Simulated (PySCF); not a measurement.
One molecule, many inputs

Molecule: 2,4-dimethyl-1-pentene, C7H14; geometry GFN2-xTB.

Geometry:
```tsv
atom	x (Å)	y (Å)	z (Å)
C1	1.489	1.949	-0.253
C2	1.316	0.667	0.026
C3	2.259	-0.388	-0.470
C4	0.166	0.183	0.865
C5	-0.849	-0.661	0.077
C6	-1.944	-1.168	1.013
C7	-1.455	0.151	-1.063
H8	0.812	2.706	0.103
H9	2.317	2.295	-0.850
H10	1.758	-1.045	-1.180
H11	3.117	0.060	-0.964
H12	2.612	-1.002	0.358
H13	-0.354	1.039	1.298
H14	0.559	-0.424	1.686
H15	-0.332	-1.529	-0.346
H16	-1.519	-1.767	1.816
H17	-2.655	-1.785	0.468
H18	-2.482	-0.333	1.455
H19	-2.164	-0.452	-1.626
H20	-1.979	1.020	-0.670
H21	-0.680	0.499	-1.742
```

All runs: PySCF, non-relativistic, gas phase unless a solvent (IEF-PCM) is named; grid level 2, GIAOs and SCF threshold 1e-9 unless changed. The yardstick, PBE0/pcSseg-1, gives these isotropic shieldings σ (ppm, equivalent atoms averaged): C2 32.9, C4 134.2, C5 157.8, C3 162.4, H9 26.61, H13/H14 29.81, H16/H17/H18/H19/H20/H21 30.80.

Problem. What do these inputs give? (1) mPW1PW91/pcseg-1; grid level 4; (2) wB97X/3-21G; grid level 1; conv 1e-06

Solution. 
```
run    outcome  functions  wall time    C2     C4     C5     C3     H9  H13/H14  H16/H17/H18/H19/H20/H21
  1  converged        168       72 s  43.2  142.5  164.7  171.1  26.81    29.98                    30.95
  2  converged         91       14 s  80.6  167.1  186.6  189.1  28.05    31.33                    32.24
```

Times are on 1 thread of an Intel Xeon Platinum 8259CL, shared host.

Problem. Comment on the technical settings and failures.

Solution. 
- Run 2: The functional and orbital basis differ from the yardstick's, which in itself moves the values. A loose SCF threshold (1e-06) leaves errors in the orbitals that response properties inherit. Grid level 1 is coarse; it adds numerical noise and can break the equality of equivalent atoms. With 91 functions the basis is far too small for magnetic properties.

Run 2 was set up unsoundly or failed; its numbers aren't to be quoted as properties of the molecule.
